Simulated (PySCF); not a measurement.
Compound: C7H7BO2.
Z-matrix (Å and degrees, PBE0-D3(BJ)/def2-SVP geometry), rows numbered from 1:
```
O 
B   1  1.3516
O   2  1.3761  1  122.40
C   3  1.4146  2  110.75  1  -179.41
C   4  1.5043  3  106.60  2    -0.52
C   5  1.3933  4  128.82  3  -179.75
C   6  1.3944  5  118.27  4  -179.96
C   7  1.4000  6  120.91  5     0.04
C   8  1.3930  7  120.42  6     0.03
C   9  1.3969  8  119.25  7    -0.07
H   1  0.9635  2  111.98  3     0.18
H   4  1.1044  3  109.43  2   120.71
H   4  1.1042  3  109.47  2  -121.96
H   6  1.0937  5  121.39  4     0.08
H   7  1.0932  6  119.59  5  -179.91
H   8  1.0928  7  119.50  6  -179.93
H   9  1.0933  8  120.36  7  -179.99
```

Level: PBE0/def2-SVPD in PySCF, non-relativistic, on one gas-phase PBE0-D3(BJ)/def2-SVP geometry that isn't relaxed in the solvent. The solvent is an IEF-PCM continuum (Bondi radii, 1.10 Å for H, scaled by 1.2), and excitations are vertical TDDFT with non-equilibrium linear response and a frozen core. The model holds no explicit solvent molecules, cavitation or dispersion.

| run | E − E(gas) (kcal/mol) | HOMO (eV) | HOMO–LUMO gap (eV) | dipole (D) | lowest singlet (eV) | static polarisability (au) |
| --- | --- | --- | --- | --- | --- | --- |
| gas | 0.00 | -7.26 | 6.41 | 1.42 | 5.19 | 96.7 |
| P | -2.47 | -7.24 | 6.40 | 1.64 | 5.18 | 109.7 |
| Q | -5.47 | -7.26 | 6.38 | 1.97 | 5.18 | 127.9 |

**Question.** The runs were made in cyclohexane and dichloromethane. Which run belongs to which solvent?

**Answer.** P = cyclohexane, Q = dichloromethane. The dielectric constants are 2.017 (cyclohexane), 8.93 (dichloromethane), and the energy falls further as ε rises. The optical constants n² used for the excitations are 2.04, 2.03 in the same order. In this model the ground state sees the solvent through ε alone.

**Question.** How constant is the ratio of the lowering to (ε − 1)/(2ε + 1)?

**Answer.** 
```tsv
solvent	(ε − 1)/(2ε + 1)	E − E(gas) (kcal/mol)	ratio (kcal/mol)	polarisation term (kcal/mol)
cyclohexane	0.202	-2.47	-12.2	-2.58
dichloromethane	0.420	-5.47	-13.0	-6.08
```

The ratio changes by +6.6 % in size from cyclohexane to dichloromethane. The polarisation term is half the interaction of the solute with the induced surface charges.

Cost: about 2.2 min of CPU time on one thread; the machine was shared, so the figure is rough. This is the whole response run at PBE0/def2-SVPD in dichloromethane, SCF included.
